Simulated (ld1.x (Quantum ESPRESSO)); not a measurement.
Configuration tests for Fr (PAW)

```json
{"Element": "Fr (Z = 87)", "Generator": "ld1.x (Quantum ESPRESSO) 7.5", "Type": "PAW", "Functional": "LDA (PZ)", "Relativity": "fully relativistic", "Frozen core": "[Xe] 4f14 5d10", "Valence charge": "9", "Reference configuration": "6s2 6p6 6d0.5 7s0.5 7p0", "Partial waves": "6s (bound): rcut 2.25, rcutus 2.55 bohr; 7s (bound): rcut 2.25, rcutus 2.55 bohr; 6p (bound): rcut 3.00, rcutus 3.55 bohr; 7p (bound, empty): rcut 3.00, rcutus 3.55 bohr; 6d (bound): rcut 4.05, rcutus 4.65 bohr; 6d channel at 2.3 Ry: rcut 4.05, rcutus 4.65 bohr", "Local potential": "all-electron potential smoothed inside 3.20 bohr (lloc = -1)", "Core correction": "Bessel-smoothed model core inside 2.30 bohr", "Augmentation charge": "BESSEL, radius 1.65 bohr"}
```

Open shells are filled in proportion to 2j + 1 (rel_dist='average').

Energies are relative to the spin-unpolarised reference configuration 6s2 6p6 6d0.5 7s0.5 7p0; without spin polarisation the order of configurations can differ from experiment. Not all tests gave a result: test run stopped at test 5 of 7 (negative rho).

Question: Give the all-electron excitation energy and the error of the potential for: 6s2 6p6 6d0 7s1 7p0; 6s2 6p6 6d0 7s0 7p0; 6s2 6p6 6d0 7s0.5 7p0; 6s2 6p6 6d1 7s0 7p0.

Answer:

```tsv
valence configuration	charge	ΔE all-electron (eV)	error AE − PS (meV)
6s2 6p6 6d0 7s1 7p0	0	-0.999	+0.1
6s2 6p6 6d0 7s0 7p0	+1	3.194	0.0
6s2 6p6 6d0 7s0.5 7p0	+0.5	0.629	-0.1
6s2 6p6 6d1 7s0 7p0	0	0.989	+0.1
```

Levels in the configuration 6s2 6p6 6d1 7s0 7p0:

```json
{"level": "6s j=1/2", "all-electron (eV)": "-28.984", "pseudo (eV)": "-28.985"}
{"level": "6p j=1/2", "all-electron (eV)": "-16.241", "pseudo (eV)": "-16.240"}
{"level": "6p j=3/2", "all-electron (eV)": "-11.616", "pseudo (eV)": "-11.616"}
{"level": "6d j=3/2", "all-electron (eV)": "-0.710", "pseudo (eV)": "-0.710"}
{"level": "6d j=5/2", "all-electron (eV)": "-0.625", "pseudo (eV)": "-0.625"}
```

The ghost test of this file was not conclusive.

Timing: the calculation behind this took 2.8 s of wall time on one thread (processor not recorded).
